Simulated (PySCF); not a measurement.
Problem. What does the PBE0-D3(BJ)/def2-SVP structure of `[O+]#[C-]->[Ru](<-[AsH3])(<-[AsH3])(<-[C-]#[O+])<-[C-]#[O+]` (Ru(AsH3)2(CO)3) look like in three dimensions? (Singlet state.)

Solution. 
```
atom  x, y, z in Å
Ru1   -0.006   -0.006    0.004
As2   -0.006   -0.004    2.410
H3     0.767    1.062    3.152
H4     0.531   -1.207    3.151
H5    -1.316    0.132    3.152
As6    0.009   -0.011   -2.402
H7     0.702   -1.136   -3.135
H8     0.642    1.145   -3.142
H9    -1.303   -0.048   -3.153
C10    1.907   -0.001    0.010
O11    3.060    0.005    0.013
C12   -0.960    1.652   -0.004
O13   -1.531    2.654   -0.014
C14   -0.971   -1.659    0.004
O15   -1.557   -2.653    0.000
```

Orientation and origin are arbitrary. Atoms count from 1 in this order. All 3 C–O bonds measure 1.153 Å. All 3 C–Ru bonds measure 1.913 to 1.914 Å. Ru1 (ruthenium bonded to 2 As and 3 C) is trigonal bipyramidal (τ5 = (β − α)/60° = 0.99 from the two widest angles, 179.7° and 120.5° (0 for a square pyramid, 1 for a trigonal bipyramid)). As2 (arsenic bonded to Ru and 3 H) is distorted tetrahedral (angles from 98.0° to 119.5°).

Bonds between heavy atoms (Å): Ru1–As2 2.406, Ru1–As6 2.406, Ru1–C10 1.913, Ru1–C12 1.913, Ru1–C14 1.914, C10–O11 1.153, C12–O13 1.153, C14–O15 1.153.

The calculation used PBE0-D3(BJ)/def2-SVP geometry optimisation, gas phase, def2 core potentials past Kr (PySCF).

Whether it is a minimum is left open (no frequencies).

Cost: the PBE0-D3(BJ)/def2-SVP geometry optimisation behind this (15 atoms in its input) took 5.5 min (wall time) on one thread of Arm Neoverse V1, with a peak memory of 1.3 GiB. The host was shared, so the time is rough.
